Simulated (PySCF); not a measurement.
**A survey of ¹⁹F NMR shifts**

Level of theory: shielding tensors at PBE0/pcSseg-1 (GIAO), GFN2-xTB geometry, in PySCF (fast rotation and ring inversion assumed for equivalent nuclei, a single conformation, gas phase, no relativistic terms).

Shieldings were converted by a linear fit to measured shifts: ¹⁹F: δ = 146.13 − 0.903σ +14.6 on sp3 carbon (rms 6.0 ppm, 223 shifts, 7.0 ppm with the 5 outliers that the fit left out vs CFCl3, solution or neat liquid). Occasional misses reach two or three times the rms, and more in compound classes unlike the fitted ones.

Question: Give the ¹⁹F shifts of `CCn1cpc(F)n1`, `O=C1CC(F)=CO1`.

Answer: 
```tsv
compound	environment	δ (ppm)
CCn1cpc(F)n1	aryl fluorine	-104.4
O=C1CC(F)=CO1	vinylic fluorine	-154.9
```

Question: Order these by ¹⁹F shift, lowest first.
A. N#C[C@H]1CC[SiH2]/C1=C/F
B. CC(=S)OCF
C. C=Cc1c(C)[pH]c(C)c1F
D. C=[P@]1(C#CC)CC=C(F)C1

Answer: B (-152.8 ppm, fluorine on an sp3 carbon), C (-113.7 ppm, fluorine on an unsaturated ring), D (-99.7 ppm, vinylic fluorine), A (-75.4 ppm, vinylic fluorine).

Cost: 6 timed runs behind this (PBE0/pcSseg-1 NMR shielding; inputs of 10 to 20 atoms) took 13 s to 3.2 min of wall time each (median 55 s), on one thread of Arm Neoverse N1 or Arm Neoverse V1 (where recorded). Some hosts were shared with other jobs.
